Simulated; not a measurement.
Spin states of CH6Si2 ([SiH3][C][SiH3]). Each multiplicity (1, 3) was relaxed separately from this start (or a copy with other small noise):

```xyz
9

Si     1.4469     0.3970     0.2306
C     -0.0661     0.8450    -0.7854
Si    -1.4432    -0.3197    -0.3354
H      1.8802    -0.9799    -0.0354
H      1.1444     0.5622     1.6490
H      2.5452     1.3523    -0.0816
H     -2.6437     0.0294    -1.1360
H     -1.7751    -0.1667     1.0919
H     -1.0886    -1.7197    -0.5977
```

Charge 0. Energies are electronic, without zero-point terms. Only these multiplicities were tried. The multiplicity alone is fixed; the spatial state is the one that the search reached.

Results with PBE0/def2-TZVP (unrestricted):

```json
[
 {"state": "broken-symmetry M_S = 0 state", "ΔE (kcal/mol)": "8.8", "<S²>": "1.01", "point group": "D3h", "bonding": "same bonds", "Hessian": "minimum"},
 {"state": "triplet", "ΔE (kcal/mol)": "0.0", "<S²>": "2.01", "point group": "D3h", "bonding": "same bonds", "Hessian": "minimum"}
]
```

- broken-symmetry M_S = 0 state: Distances (Å): Si1–C2 1.815, Si1–H4 1.490, Si1–H5 1.489, Si1–H6 1.489, C2–Si3 1.815, Si3–H7 1.489, Si3–H8 1.489, Si3–H9 1.490; angles (°): C2–Si1–H4 110.3, C2–Si1–H5 110.2, C2–Si1–H6 110.2, H4–Si1–H5 108.7, H4–Si1–H6 108.7, H5–Si1–H6 108.7, Si1–C2–Si3 178.8, C2–Si3–H7 110.2 (the first ones only).
- triplet: Bond lengths (Å): Si1–C2 1.819, Si1–H4 1.489, Si1–H5 1.489, Si1–H6 1.489, C2–Si3 1.819, Si3–H7 1.489, Si3–H8 1.489, Si3–H9 1.489; angles (°): C2–Si1–H4 110.2, C2–Si1–H5 110.2, C2–Si1–H6 110.2, H4–Si1–H5 108.7, H4–Si1–H6 108.7, H5–Si1–H6 108.7, Si1–C2–Si3 179.8, C2–Si3–H7 110.2 (the first ones only).

broken-symmetry M_S = 0 state: With <S²> = 1.01, this M_S = 0 solution mixes singlet and triplet and is not a pure singlet.
